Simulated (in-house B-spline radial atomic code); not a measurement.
Orbital energies and mean radii along the 33-electron series, configuration [Ar] 3d10 4s2 4p3. The effective charge is n√(-2ε), a non-relativistic measure. Computed with a radial B-spline atomic code at the basis-set limit: non-relativistic Hartree-Fock, average of the configuration, point nuclei.

This level leaves out relativity, spin-orbit splitting included, which matters for heavy ions.

| ion | Z | energy of 4s (Eh) | mean radius of 4s (bohr) | energy of 2p (Eh) | mean radius of 2p (bohr) | energy of 3p (Eh) | mean radius of 3p (bohr) | energy of 3s (Eh) | mean radius of 3s (bohr) | effective charge of 4s |
| --- | --- | --- | --- | --- | --- | --- | --- | --- | --- | --- |
| Fm67+ | 100 | -178.33 | 0.29031 | -916.68 | 0.053018 | -340.19 | 0.14379 | -351.47 | 0.15199 | 75.541 |
| Md68+ | 101 | -183.12 | 0.28681 | -938.15 | 0.052463 | -348.98 | 0.14216 | -360.4 | 0.1503 | 76.549 |
| No69+ | 102 | -187.97 | 0.2834 | -959.86 | 0.05192 | -357.88 | 0.14056 | -369.44 | 0.14865 | 77.557 |
| Lr70+ | 103 | -192.89 | 0.28007 | -981.83 | 0.051388 | -366.89 | 0.13899 | -378.59 | 0.14703 | 78.565 |
| Rf71+ | 104 | ? | ? | ? | ? | ? | ? | ? | ? | ? |
| Db72+ | 105 | -202.91 | 0.27364 | -1026.51 | 0.050356 | -385.25 | 0.13597 | -397.22 | 0.14389 | 80.58 |
| Sg73+ | 106 | ? | ? | ? | ? | ? | ? | ? | ? | ? |
| Bh74+ | 107 | -213.18 | 0.26749 | -1072.19 | 0.049364 | -404.05 | 0.13307 | -416.3 | 0.14089 | 82.595 |
| Hs75+ | 108 | -218.41 | 0.26453 | -1095.4 | 0.048883 | -413.62 | 0.13167 | -426.01 | 0.13943 | 83.602 |

(1) Fill in the row of Rf71+.

(2) Fill in the row of Sg73+.

(3) How does the screening of 4s change?

Answers

(1) energy of 4s (Eh): -197.87; mean radius of 4s (bohr): 0.27681; energy of 2p (Eh): -1004.04; mean radius of 2p (bohr): 0.050867; energy of 3p (Eh): -376.02; mean radius of 3p (bohr): 0.13746; energy of 3s (Eh): -387.85; mean radius of 3s (bohr): 0.14544; effective charge of 4s: 79.573.

(2) energy of 4s (Eh): -208.02; mean radius of 4s (bohr): 0.27053; energy of 2p (Eh): -1049.22; mean radius of 2p (bohr): 0.049855; energy of 3p (Eh): -394.6; mean radius of 3p (bohr): 0.1345; energy of 3s (Eh): -406.71; mean radius of 3s (bohr): 0.14238; effective charge of 4s: 81.588.

(3) Z less the effective charge goes from 24.46 at Z = 100 to 24.40 at Z = 108.

Time and hardware: 9 timed runs behind this took 0.04 to 0.07 s of wall time each (median 0.06 s), on one thread (processor not recorded).
